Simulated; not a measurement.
Reactions of CH10B2Si2, SMILES `B[SiH2]CB[SiH3]`.

Program: an electronic-structure code. Geometries: PBE0-D4/def2-TZVP. ΔE: electronic, gas phase. CCSD(T)/CBS is the MP2 limit (def2-TZVPP, def2-QZVPP) plus CCSD(T) − MP2 in def2-TZVPP, frozen cores. This one scheme is used for every species. DFT in def2-TZVPP. For Br, Ge outer-core shells are correlated without core-valence functions, which leaves a few kJ/mol of doubt a bond. Scalar relativity is left out up to krypton. One conformer a species, not always the lowest. Close contacts that the SMILES don't draw, and that count in the energies: H···B 1.28 Å in `B[SiH2]CB[SiH3]`; Br···B 2.29 Å in `[SiH3]BCBr`.

```
                                                                         reaction  r2SCAN-D4 (eV)  MP2/CBS(def2) (eV)  ωB97X-V (eV)  ωB97M-V (eV)  CCSD(T)/CBS(def2) (eV)
                  `B[SiH2]CB[SiH3]` + `N=C(O)Br` → `B[SiH2]C(=N)O` + `[SiH3]BCBr`            0.80                0.61          0.50          0.60                    0.44
`B[SiH2]CB[SiH3]` + `[CH3][AlH][CH3]` → `[CH3][Al]([CH3])[BH][SiH3]` + `B[SiH2]C`            1.16                1.14          0.88          1.05                    0.90
                    `B[SiH2]CB[SiH3]` + `N[SiH3]` → `[SiH3]BN[SiH3]` + `B[SiH2]C`           -0.45               -0.55         -0.75         -0.63                   -0.71
                             `B[SiH2]CB[SiH3]` + CH₃OH → `COB[SiH3]` + `B[SiH2]C`           -0.57               -0.64         -0.88         -0.74                   -0.81
                  `B[SiH2]CB[SiH3]` + `N[SiH2]F` → `B[SiH2]N[SiH2]F` + `CB[SiH3]`            0.39                0.32          0.10          0.22                    0.17
                             `B[SiH2]CB[SiH3]` + CH₃OH → `B[SiH2]OC` + `CB[SiH3]`           -0.01               -0.10         -0.32         -0.17                   -0.25
                `B[SiH2]CB[SiH3]` + `OCO[SiH3]` → `OCOB[SiH3]` + `B[SiH2]C[SiH3]`            0.32                0.25          0.01          0.13                    0.07
      `B[SiH2]CB[SiH3]` + `[SH][GeH2][Cl]` → `[SiH3][BH][GeH2][Cl]` + `B[SiH2]CS`            2.17                2.06          1.81          1.99                    1.83
                 `B[SiH2]CB[SiH3]` + `C[SiH2]F` → `B[SiH2][SiH](C)F` + `CB[SiH3]`            0.77                0.85          0.55          0.73                    0.62
                    `B[SiH2]CB[SiH3]` + `[SiH3]S` → `[SiH3]BS[SiH3]` + `B[SiH2]C`           -0.09               -0.20         -0.33         -0.20                   -0.32
```

Largest T1 diagnostic: 0.015, for `[SiH3]BS[SiH3]`.

Wall times of runs on species here (6 to 15 atoms): PBE0-D4/def2-TZVPP single point (25 runs), 0.6 to 13 s each; wB97X-V/def2-TZVPP single point (25 runs), 1.8 to 27 s each; wB97M-V/def2-TZVPP single point (25 runs), 2.3 to 38 s each; MP2/def2-QZVPP single point (23 runs), 5.5 to 83 s each; CCSD(T)/def2-QZVPP single point (2 runs), 49 to 87 s each; PBE0-D4/def2-TZVP vibrational analysis (20 runs), 15 s to 6.1 min each. They ran on 2 to 4 threads of various AMD EPYC, Arm Neoverse and Intel Xeon processors (where recorded). Some hosts were shared, so the times are rough. The program was a development build.
